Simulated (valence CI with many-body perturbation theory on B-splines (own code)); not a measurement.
**Basis-set convergence for Db34+**

Calculated by valence CI with perturbative core correlation (CI+MBPT): three valence electrons over a frozen Dirac-Fock core [Xe] 4f14, a basis of 7 s, 7 p, 8 d, 6 f, 4 g, 1 h functions for each j, with the one-electron correlation potential Σ1 (screened to all orders), the two-electron term Σ2, the three-electron term Σ3, Breit, model QED; selected single and double excitations, second order for the rest, scaled by the run's own slope (own B-spline code, finite nucleus).

No measured spectrum was set against this ion. As an estimate, large intervals hold to a few tenths of a per cent, small ones and those within an open d or f shell to about a per cent. Only levels of the ground parity were solved; by the run's estimate the other parity begins above the list, which can be wrong where configurations are misplaced.

The reference run has the lowest level (5d3/2^3) J=3/2 and an ionisation energy of 1128.28 eV. Its largest variational space holds 4690 state functions.

Levels are named by their leading jj configuration (3d3/2^4 stands for four electrons in 3d with j = 3/2), which in mixed levels can hold well under half, so a name can repeat and another be missing. Letters in brackets count levels of one name in rising energy.

Changed runs:
A. basis 6 s, 6 p, 5 d, 5 f, 1 g
B. basis 5 s, 5 p, 4 d, 4 f

Excitation energies of the reference run in cm⁻¹, and shifts in cm⁻¹:

```
                    Level  Reference       A      B
(5d3/2^2 5d5/2) J=5/2 [a]     196181    -184   -585
    (5d3/2^2 5d5/2) J=3/2     208581    -147   -167
    (5d3/2^2 5d5/2) J=7/2     221284     -44   +182
    (5d3/2^2 5d5/2) J=9/2     221402     -12   +356
    (5d3/2^2 5d5/2) J=1/2     221417     -90   +172
(5d3/2^2 5d5/2) J=5/2 [b]     275095     +96   +946
(5d3/2 5d5/2^2) J=7/2 [a]     413309    -186   -462
    (5d3/2 5d5/2^2) J=9/2     425772    -139   -125
(5d3/2 5d5/2^2) J=3/2 [a]     434558     -98    -87
    (5d3/2 5d5/2^2) J=1/2     441406     -64   +344
(5d3/2 5d5/2^2) J=5/2 [a]     442757    -116   +112
   (5d3/2 5d5/2^2) J=11/2     447976     -13   +644
   Ionisation energy (eV)    1128.28  -0.049  -0.13
```

Timing: 3 timed runs behind this took 43 to 52 s of wall time each, on one thread of Arm Neoverse V2. The hosts were shared with other jobs, which can slow a run.
